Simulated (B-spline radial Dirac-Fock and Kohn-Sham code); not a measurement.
## Scattering functions of Pa⁸⁷⁺

System: the Pa⁸⁷⁺ ion, configuration [He] 2s2.

Calculated with an atomic code on a B-spline grid, using configuration-average Dirac-Fock orbitals. f₀ is the Fourier transform of the spherical electron density, S the Waller-Hartree incoherent function, and s = sin θ/λ.

```
s (Å⁻¹)     f₀      S
      0  4.000  0.000
   0.05  4.000  0.000
    0.1  3.999  0.001
   0.15  3.999  0.003
    0.2  3.998  0.005
   0.25  3.996  0.007
    0.3  3.995  0.010
   0.35  3.993  0.014
    0.4  3.991  0.019
   0.45  3.988  0.024
    0.5  3.985  0.029
    0.6  3.979  0.042
    0.7  3.972  0.057
    0.8  3.963  0.074
    0.9  3.953  0.093
      1  3.942  0.114
    1.1  3.930  0.137
    1.2  3.918  0.162
    1.4  3.888  0.218
    1.6  3.856  0.280
    1.8  3.819  0.348
      2  3.778  0.421
    2.5  3.664  0.623
      3  3.533  0.839
    3.5  3.389  1.059
      4  3.238  1.273
      5  2.927  1.653
      6  2.629  1.950
```

f₀ starts at the number of electrons, 4. The sum of ⟨r²⟩ over the electrons is 0.007924 bohr².
